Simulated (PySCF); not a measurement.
The second ionisation energy along group 16

Calculated with PySCF 2.14 from differences of total energies of unrestricted determinants, without spin-orbit coupling. Values in eV. The last column holds reference values (NIST; (s) semi-empirical, (t) theoretical, else measured). Unmarked ones compare directly (S terms, centres of terms, or small fine structure); those marked * lie between the lowest fine-structure levels and include a spin-orbit shift.

```csv
element,configurations,UHF,SCS-MP2 (valence and next inner shell),PBE0,r2SCAN,MP2 (valence),CCSD(T) (valence),reference
"O (ANO-RCC-VTZP, spin-free X2C)",[He] 2s2 2p3 → [He] 2s2 2p2,34.586,34.959,35.325,35.499,35.202,35.032,35.121 *
"S (ANO-RCC-VTZP, spin-free X2C)",[Ne] 3s2 3p3 → [Ne] 3s2 3p2,22.723,23.147,23.383,23.510,23.335,23.309,23.338 *
"Se (ANO-RCC-VTZP, spin-free X2C)",[Ar] 3d10 4s2 4p3 → [Ar] 3d10 4s2 4p2,20.856,21.263,21.406,21.590,21.355,21.349,21.196 ± 0.01 *
"Te (ANO-RCC-VTZP, spin-free X2C)",[Kr] 4d10 5s2 5p3 → [Kr] 4d10 5s2 5p2,18.435,18.889,18.930,19.070,18.861,18.876,18.6 ± 0.4 *
"Po (ANO-RCC-VTZP, spin-free X2C)",[Xe] 4f14 5d10 6s2 6p3 → [Xe] 4f14 5d10 6s2 6p2,17.506,17.951,17.975,18.093,17.879,17.909,19.3 ± 1.7 (s) *
```

For Po a determinant mixes LS terms or the coupling is close to jj, so these rows are model values.

"Valence" correlates the outer s and p shells and, in groups 3 to 12 and the f block, the outer d or f shell, open or full, or the next shell where the ion has no valence electron left; the wider scheme adds the next inner shell.
